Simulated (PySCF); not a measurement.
Computed IR spectrum (relative IR intensity) of a molecule C4H10N, multiplicity 2. Geometry: B3LYP-D3(BJ)/def2-SVP. The values are those of a single conformer. Level of theory: B3LYP-D3(BJ)/def2-SVP (PySCF 2.14.0). Harmonic, unscaled wavenumbers; measured fundamentals usually lie a few per cent lower.

Lines under 2 % of the strongest are left out, and lines within 2 cm⁻¹ are merged.

```csv
ν (cm⁻¹),relative intensity
203,7.7
237,62
346,6.3
447,3.4
462,13
1021,16
1141,56
1204,11
1236,25
1341,15
1370,5.1
1385,16
1406,2.3
1469,8.0
1475,7.8
1490,17
3023,27
3025,34
3035,16
3110,56
3118,16
3123,100
3354,20
```

Question: Which structure fits?
A. [CH2]CN(C)C
B. [CH2]CNCC
C. C[CH]NCC
D. CC(C)(C)[NH]

Answer: D, CC(C)(C)[NH]
